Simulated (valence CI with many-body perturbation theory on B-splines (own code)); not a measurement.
Values are calculated unless marked as measured or tabulated.
Hyperfine factors and g values of Cm XCII

Level of theory: valence CI with perturbative core correlation (CI+MBPT): three valence electrons over a frozen Dirac-Fock core [He], radial functions for each j: 11 s, 11 p, 10 d, 8 f, 5 g, 2 h, with the one-electron correlation potential Σ1, the two-electron term Σ2, the three-electron term Σ3, Breit, model QED; selected CI, second order for the rest, scaled by the run's own slope (own B-spline code, finite nucleus).

No measured spectrum was set against this ion. As an estimate, large intervals hold to a few tenths of a per cent, small ones and those within an open d or f shell to about a per cent.

A/g_I is the dipole constant over the nuclear g factor μ/I (μ in nuclear magnetons, uniformly magnetised nucleus), B/Q the quadrupole constant per barn. Both hold the static response of the core; the bare values leave it out. Large factors of s and p1/2 electrons are usually good to 5 to 10 %; those of open d and f shells near neutrality can be off by tens of per cent, and small factors of p3/2, d and f electrons come from cancelling terms and can be off by a factor of two or in sign, in half-filled shells by more. B is blank for J = 1/2, where it vanishes, and for nearly pure S terms. Energies count from the lowest level.

Levels are named by their leading jj configuration (3d3/2^4 stands for four electrons in 3d with j = 3/2), which in mixed levels can hold well under half, so a name can repeat and another be missing. Letters in brackets count levels of one name in rising energy.

```csv
Level,E (eV),g,A/g_I (MHz),A/g_I bare,B/Q (MHz/b),B/Q bare
(2s^2 2p1/2) J=1/2,0,0.572,3.23e+07,3.22e+07,,
(2s 2p1/2^2) J=1/2,439,1.940,9.06e+07,8.98e+07,,
(2s^2 2p3/2) J=3/2,5049,1.270,2020000,2060000,4240000,4250000
(2s 2p1/2 2p3/2) J=3/2 [a],5359,1.583,2.00e+07,1.98e+07,3310000,3320000
(2s 2p1/2 2p3/2) J=5/2,5402,1.264,2.59e+07,2.57e+07,3950000,3960000
(2s 2p1/2 2p3/2) J=3/2 [b],5515,0.950,-90900,40400,1970000,1970000
(2s 2p1/2 2p3/2) J=1/2,5516,1.276,-3.78e+07,-3.73e+07,,
(2p1/2^2 2p3/2) J=3/2,5961,1.276,1910000,1990000,4150000,4160000
(2s 2p3/2^2) J=5/2,10427,1.393,1.99e+07,1.97e+07,274000,274000
(2s 2p3/2^2) J=1/2,10587,1.896,9.14e+07,9.05e+07,,
(2s 2p3/2^2) J=3/2,10588,1.142,-1.59e+07,-1.56e+07,-225000,-225000
(2p1/2 2p3/2^2) J=3/2,10934,1.410,-4190000,-4060000,111000,111000
(2p1/2 2p3/2^2) J=5/2,10953,1.131,8040000,8080000,-7750,-7760
(2p1/2 2p3/2^2) J=1/2,11042,0.571,3.25e+07,3.24e+07,,
(2p3/2^3) J=3/2,16049,1.265,1950000,2030000,-4280000,-4290000
(2s^2 3s) J=1/2,20143,1.963,2.69e+07,2.67e+07,,
(2s^2 3p1/2) J=1/2,20280,0.635,9980000,9950000,,
(2s 2p1/2 3s) J=1/2 [a],20436,2.342,5.38e+07,5.32e+07,,
(2s 2p1/2 3s) J=3/2,20469,1.487,5.02e+07,4.98e+07,-174000,-175000
(2s 2p1/2 3s) J=1/2 [b],20522,0.621,4.65e+07,4.63e+07,,
(2s 2p1/2 3p1/2) J=1/2 [a],20551,0.226,-3670000,-3490000,,
(2s 2p1/2 3p1/2) J=3/2,20583,1.041,4.47e+07,4.43e+07,-168000,-168000
(2s 2p1/2 3p1/2) J=1/2 [b],20663,1.857,9.27e+07,9.18e+07,,
(2p1/2^2 3s) J=1/2,20947,1.966,2.64e+07,2.62e+07,,
(2p1/2^2 3p1/2) J=1/2,21050,0.626,1.01e+07,1.01e+07,,
(2s^2 3p3/2) J=3/2,21772,1.306,629000,645000,1380000,1380000
(2s^2 3d3/2) J=3/2,21848,0.772,396000,396000,269000,270000
(2s 2p1/2 3p3/2) J=3/2 [a],22063,1.375,3760000,3740000,1360000,1360000
(2s 2p1/2 3p3/2) J=5/2,22099,1.281,2.49e+07,2.47e+07,1190000,1190000
(2s 2p1/2 3p3/2) J=3/2 [b],22108,1.220,1.39e+07,1.38e+07,414000,414000
(2s 2p1/2 3p3/2) J=1/2,22112,1.343,-4.03e+07,-3.99e+07,,
(2s 2p1/2 3d3/2) J=3/2 [a],22127,0.580,-6930000,-6830000,258000,259000
(2s 2p1/2 3d3/2) J=5/2,22163,0.966,2.50e+07,2.48e+07,106000,107000
(2s 2p1/2 3d3/2) J=3/2 [b],22184,1.097,2.40e+07,2.38e+07,184000,184000
(2s 2p1/2 3d3/2) J=1/2,22189,0.452,-4.08e+07,-4.04e+07,,
(2s^2 3d5/2) J=5/2,22207,1.176,451000,449000,293000,295000
(2s 2p1/2 3d5/2) J=5/2 [a],22491,1.283,5230000,5160000,276000,277000
(2s 2p1/2 3d5/2) J=7/2,22526,1.196,1.78e+07,1.77e+07,100000,102000
(2s 2p1/2 3d5/2) J=3/2,22533,1.185,-1.66e+07,-1.64e+07,527000,528000
(2s 2p1/2 3d5/2) J=5/2 [b],22541,1.070,2160000,2170000,348000,349000
```

Run time: the run behind this took 73 s on one thread of Arm Neoverse V2. The host was shared with other jobs, which can slow a run.
